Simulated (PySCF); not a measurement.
## [La(NCS)2]+ at several levels of theory

Computed with PySCF 2.14.0 (density fitting, no spin-orbit coupling) at the geometry relaxed with r2SCAN:

```xyz
7
[La(NCS)2]+ (singlet)
La   -0.6527   -1.6128    0.0000
N    -0.1563   -0.3862    1.7711
C     0.1556    0.3845    2.6699
S     0.5515    1.3628    3.8202
N    -0.1563   -0.3862   -1.7711
C     0.1556    0.3845   -2.6699
S     0.5515    1.3628   -3.8202
```

| level | basis | state | HOMO (eV) | gap (eV) | charge on La1 (e) | population of f-type functions on La1 (polarisation alone where 4f lies in the core) | dipole about the centre of mass (D) | largest force component (eV/Å) |
| --- | --- | --- | --- | --- | --- | --- | --- | --- |
| r2SCAN | La lcecp-1-SVP with ECP46, N def2-SVP, C def2-SVP, S def2-SVP | singlet | -10.01 | 3.01 | 1.51 | 0.06 | 7.95 | 0.02 |
| TPSS | the same | singlet | -9.82 | 2.61 | 1.46 | 0.06 | 7.66 | 0.30 |
| HF | the same | singlet | -13.00 | 8.24 | 1.92 | 0.07 | 10.32 | 2.23 |
| revPBE | the same | singlet | -9.72 | 2.39 | 1.39 | 0.06 | 7.28 | 0.63 |
| PBE0 | the same | singlet | -10.78 | 4.01 | 1.54 | 0.07 | 8.13 | 0.34 |
| r2SCAN | La x2c-SVPall, N x2c-SVPall, C x2c-SVPall, S x2c-SVPall | singlet | -10.03 | 3.08 | 1.54 | 0.15 | 7.93 | 0.71 |

In the lcecp rows the 4f levels are missing from HOMO and gap, and the state counts the valence alone.

Charges are Mulliken's, which hang on the basis. The relaxation used the grid (50, 194), these runs (75, 302) or, all-electron (x2c bases, spin-free X2C Hamiltonian), (99, 590).

What does r2SCAN with La lcecp-1-TZVP with ECP46, N def2-TZVP, C def2-TZVP, S def2-TZVP give here?

state singlet, HOMO (eV) -9.95, gap (eV) 3.01, charge on La1 (e) 1.73, population of f-type functions on La1 (polarisation alone where 4f lies in the core) 0.08, dipole about the centre of mass (D) 7.94, largest force component (eV/Å) 0.39. Time: 39 s on 2 threads of Intel(R) Xeon(R) Platinum 8488C (Sapphire Rapids), with other jobs on the host, from free ions and atoms.

In the first row's basis the gap widens with exact exchange: 2.4 to 3.0 eV for revPBE, TPSS, r2SCAN (none); 4.0 eV for PBE0 (a fixed share); 8.2 eV for Hartree–Fock (rising or full at long range).

No frequency check is given that shows the relaxed geometry to be a minimum.
